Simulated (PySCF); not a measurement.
A side-by-side comparison of computed properties.

First species: C4H10O2Si2.
Numbering: `[O:1]=[C:2]([SiH2:3][O:4][SiH3:5])[CH:6]1[CH2:7][CH2:8]1` (hydrogens: H9, H10 on Si3; H11, H12, H13 on Si5; H14 on C6; H15, H16 on C7; H17, H18 on C8)

Second species: C₄H₁₀O₂Si₂.
SMILES: `CCO[Si@@H](O)C#C[SiH3]`

Levels: PBE0/pcSseg-1 for dipole moment, HOMO energy, LUMO energy and HOMO–LUMO gap; GFN2-xTB for rotational constant A and rotational constant C. Geometries: GFN2-xTB. All species are isolated and taken at one optimised geometry, non-relativistic unless stated. Electronic properties by PySCF.

The conformers computed, where there is a choice (atom-mapped SMILES and torsion angles):
- `[O:1]=[C:2]([SiH2:3][O:4][SiH3:5])[CH:6]1[CH2:7][CH2:8]1`: O1–C2–Si3–O4 0°, C2–Si3–O4–Si5 0°, O1–C2–C6–C7 35°
- `[CH3:1][CH2:2][O:3][Si@@H:4]([OH:5])[C:6]#[C:7][SiH3:8]`: C1–C2–O3–Si4 161°, C2–O3–Si4–O5 -176°, H–O5–Si4–O3 34°

Values for the first species:

| Property | Result |
| --- | --- |
| Dipole moment | 3.02 D |
| HOMO energy | -6.98 eV |
| LUMO energy | -1.30 eV |
| HOMO–LUMO gap | 5.68 eV |
| Rotational constant A | 3.125 GHz |
| Rotational constant C | 0.656 GHz |

Task: Estimate the same properties for the second species, and the change in each.

Result: 
| property | first | second | second less first |
| --- | --- | --- | --- |
| dipole moment | 3.02 D | 2.07 D | -0.95 D |
| HOMO energy | -6.98 eV | -8.18 eV | -1.20 eV |
| LUMO energy | -1.30 eV | -0.61 eV | +0.69 eV |
| HOMO–LUMO gap | 5.68 eV | 7.57 eV | +1.89 eV |
| rotational constant A | 3.125 GHz | 1.746 GHz | -1.379 GHz |
| rotational constant C | 0.656 GHz | 0.495 GHz | -0.161 GHz |

On the first: The dipole equals about 10.1 × 10⁻³⁰ C·m (1 D = 3.33564 × 10⁻³⁰ C·m). A dipole of 3.02 D is allowed in Cs, and pure rotational transitions are dipole-allowed.

On the second: The dipole matches unit charges of opposite sign 0.43 Å apart (1 e·Å = 4.8032 D). GFN2-xTB frequencies show an imaginary mode (23i cm⁻¹), so this geometry is no minimum at that level.

Time and hardware: of two timed runs behind this (PBE0/pcSseg-1 NMR shielding; inputs of 18 atoms), the shorter needed 36 s of wall time and the longer 61 s, on one thread of Arm Neoverse N1 or Arm Neoverse V1. The hosts were shared with other jobs.
